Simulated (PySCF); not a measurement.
# Computed vibrations of [Dy(H2CO)2]3+

[Dy(H2CO)2]3+ (singlet in the valence; each metal's 4f electrons, 9 of them, lie in its core potential, out of spins and levels). PySCF 2.14.0, RKS PBE, Dy lcecp-1-SVP with ECP55, O def2-SVP, C def2-SVP, H def2-SVP; non-relativistic Hamiltonian with scalar-relativistic core potentials where named; density fitting; no spin-orbit coupling. Central differences of gradients.

```xyz
9

Dy    0.0000    0.0000    0.0000
O     0.0000    0.0000    2.1707
C     0.0000    0.0000    3.4336
H     0.6894   -0.6877    3.9876
H    -0.6894    0.6877    3.9876
O     0.0000    0.0000   -2.1707
C     0.0000    0.0000   -3.4336
H     0.6877    0.6894   -3.9876
H    -0.6877   -0.6894   -3.9876
```

Run from Python with OMP_NUM_THREADS=2. Where DIIS fails, smearing, a level shift and second-order steps follow.
It took 3.2 min on 2 threads of AMD EPYC 7571 (shared host).

(1) What are the harmonic wavenumbers and infrared intensities?

(2) Is this a minimum?

An lcecp potential fixes the number of 4f electrons, so in runs with it no electron can move into or out of that shell.

## Answers

(1) Modes are labelled in D2d; negative numbers are unstable modes, those under 60 cm⁻¹ near the noise; a finer grid moves soft modes by up to 10 cm⁻¹.
| cm⁻¹ | km/mol | symmetry |
| --- | --- | --- |
| -36 | – | e |
| -36 | – | e |
| 168 | 0.0 | b1 |
| 240 | 2.7 | e |
| 240 | 2.7 | e |
| 260 | 95.9 | e |
| 260 | 95.9 | e |
| 358 | 0.0 | a1 |
| 370 | 58.5 | b2 |
| 1153 | 14.0 | e |
| 1153 | 14.0 | e |
| 1191 | 8.8 | e |
| 1191 | 8.8 | e |
| 1410 | 344.1 | b2 |
| 1413 | 0.0 | a1 |
| 1548 | 570.9 | b2 |
| 1567 | 0.0 | a1 |
| 2928 | 193.7 | b2 |
| 2930 | 0.0 | a1 |
| 3074 | 57.3 | e |
| 3074 | 57.3 | e |

(2) Probably not: 2 unstable, though so soft as to be near the noise; the lowest moves the atoms so:
```
Dy   0.09  0.02  0.00
O   -0.17 -0.05  0.00
C   -0.33 -0.06  0.00
H   -0.40 -0.06  0.08
H   -0.40 -0.06 -0.08
O   -0.17 -0.02  0.00
C   -0.33 -0.07  0.00
H   -0.40 -0.09 -0.11
H   -0.40 -0.09  0.11
```
